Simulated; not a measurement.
Dispersion coefficients C6 (hartree bohr^6) between ground-configuration atoms and ions, from the Casimir-Polder integral (3/pi) of alpha_A(iw) alpha_B(iw). Calculated with a radial shooting solver on a logarithmic mesh with Libxc functionals: scalar-relativistic Kohn-Sham, exchange-only LDA, spin-polarised, spherical densities, finite nucleus; open shells are filled with parallel spins first (spin-orbit coupling, left out, can overturn this in heavy ions); Fermi nuclear charge, rms radius of each element as measured or else 0.836 A^(1/3) + 0.57 fm. Response by self-consistent Sternheimer equations with the Hartree and adiabatic exchange-only LDA kernel, the relativistic mass of each level held fixed and spin-orbit coupling left out. For heavy and open-shell atoms this level of theory can miss by tens of per cent.

C6       Xe    Cs+   Ba2+   La3+   Ce4+   Pr5+   Nd6+   Pm7+   Sm8+
Xe    331.8
Cs+   218.0  147.3
Ba2+  157.9  108.6  81.16
La3+  120.8  84.22  63.54  50.14
Ce4+  95.78  67.49  51.32  40.75  33.29
Pr5+  77.95  55.39  42.40  33.84  27.76  23.24
Nd6+  63.29  45.08  34.58  27.66  22.74  19.07  15.66
Pm7+  51.81  37.06  28.53  22.88  18.86  15.85  13.04  10.88
Sm8+  42.63  30.60  23.62  19.00  15.69  13.22  10.89  9.098  7.619

Static polarisabilities (bohr^3): Xe ([Xe]) 30.69, Cs+ ([Xe]) 16.80, Ba2+ ([Xe]) 10.96, La3+ ([Xe]) 7.810, Ce4+ ([Xe]) 5.879, Pr5+ ([Xe]) 4.594, Nd6+ ([Kr] 4d10 4f2 5s2 5p4) 3.701, Pm7+ ([Kr] 4d10 4f3 5s2 5p3) 2.975, Sm8+ ([Kr] 4d10 4f4 5s2 5p2) 2.414. The combination rule 2 Ca Cb / ((alpha_b/alpha_a) Ca + (alpha_a/alpha_b) Cb) gives 9.101 for Sm8+-Pm7+, against 9.098 from the integral.

Time and hardware: 9 timed runs behind this took 2.3 to 2.6 s of wall time each (median 2.4 s), on one thread (processor not recorded).
